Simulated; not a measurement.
ReO3(vinyl) (C2H3O3Re). Total charge 0; singlet. Geometry r2SCAN-D4/def2-SVP, basis def2-TZVP.

```xyz
9

Re    1.278   -0.381    0.423
O     2.290   -0.954   -0.834
O     1.644    1.225    0.887
O     1.254   -1.462    1.750
C    -0.626   -0.347   -0.333
C    -1.386    0.761   -0.379
H    -1.021   -1.303   -0.710
H    -1.030    1.731   -0.015
H    -2.403    0.731   -0.789
```

| run | HOMO (eV) | LUMO (eV) |
| --- | --- | --- |
| A | -9.12 | -3.34 |
| B | -7.91 | -4.04 |
| C | -7.82 | -3.95 |
| D | -8.19 | -4.04 |

In the def2 sets Re takes a core potential; there is no spin–orbit coupling.

**Question.** The runs used PBE, PBE0, r2SCAN, revPBE. Estimate which is which.

**Answer.** A PBE0 (25 % exact exchange); B PBE (0 % exact exchange); C revPBE (0 % exact exchange); D r2SCAN (0 % exact exchange). Exact exchange lowers occupied and raises empty levels; among semilocal functionals meta-GGAs tend to open the gap a little, and such runs are hard to tell apart. The gap grows from 3.86 eV (PBE) to 5.79 eV (PBE0).

Timing: 4 timed runs behind this (inputs of 9 atoms) needed 1 to 1.7 s of wall time each, on 4 threads of Intel Xeon 6975P-C. Of these: r2SCAN-D4/def2-TZVP single point, 1.7 s. The hosts were shared, and the program was a development build.
